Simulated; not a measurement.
The numbers below are computed, except where a source is named.
The samarium ion Sm3+, configuration [Kr] 4d10 4f5 5s2 5p5 6s1 (not the ground configuration). Code: a radial shooting solver on a logarithmic mesh with Libxc functionals. Model: Dirac Kohn-Sham, AM05, spin-unpolarised, spherical densities, finite nucleus; open shells fill j = l - 1/2 first; Fermi nuclear charge, rms radius 5.0819 fm.

Radial electron density D(r) = 4 pi r^2 rho(r):

r (bohr)  D(r) (e/bohr)
0.001982          10.98
0.002665          17.11
0.003583          25.89
0.004856          38.03
0.006529          52.45
0.008778          67.52
0.0118            79.53
0.01599           84.17
0.0215            80.10
0.02891           74.29
0.03918           79.33
0.05268           97.41
0.07083           108.6
0.09523           95.23
0.1291            81.14
0.1735            92.26
0.2333            87.07
0.3136            50.00
0.4251            39.24
0.5715            44.45
0.7684            28.39
1.033             14.01
1.4               8.660
1.882             3.987
2.531             1.244
3.43             0.4527
4.611            0.1111
6.2            0.008531
8.335         0.0001368

D(r) has 4 maxima, at r = 0.0159, 0.0703, 0.196, 0.540 bohr, and minima at 0.0306, 0.129, 0.389 bohr, inside which lie 2.01, 11.19, 29.19 electrons.

The calculation behind this needed 0.2 s of wall time on one thread (processor not recorded).
